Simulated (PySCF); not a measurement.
F₂GaHSe. Atoms are numbered in the order given.

```xyz
5

Ga     0.0030     0.7482     0.0000
F      1.4496     1.7182     0.0000
F     -1.4928     1.6440     0.0000
Se     0.0504    -1.5261     0.0000
H     -1.4168    -1.5657     0.0000
```
Charge 0, spin multiplicity 1.

Geometry: ωB97X-D3(BJ)/def2-SVP. The structure was generated by enumeration; whether it is a known compound was not checked. One conformer was computed; it need not be the lowest.

All values below come from PBE/def2-TZVPD in PySCF.

Mulliken values depend strongly on the basis, most of all with diffuse functions as here. ESP charges are fitted to the potential on shells at 1.4 to 2.0 van der Waals radii. Atomic charges (e):

```tsv
atom	ESP fit	meta-Löwdin	Mulliken	IAO
Ga1	0.70	0.98	0.59	…
F2	-0.31	-0.47	-0.25	…
F3	-0.35	-0.48	-0.25	…
Se4	-0.16	-0.14	-0.29	…
H5	0.12	0.10	0.20	…
```

**Question.** What belongs in the gaps? (Estimate from the structure and the level; the computed values follow.)

**Answer.** 
- Ga1, IAO: 1.05
- F2, IAO: -0.49
- F3, IAO: -0.50
- Se4, IAO: -0.16
- H5, IAO: 0.10
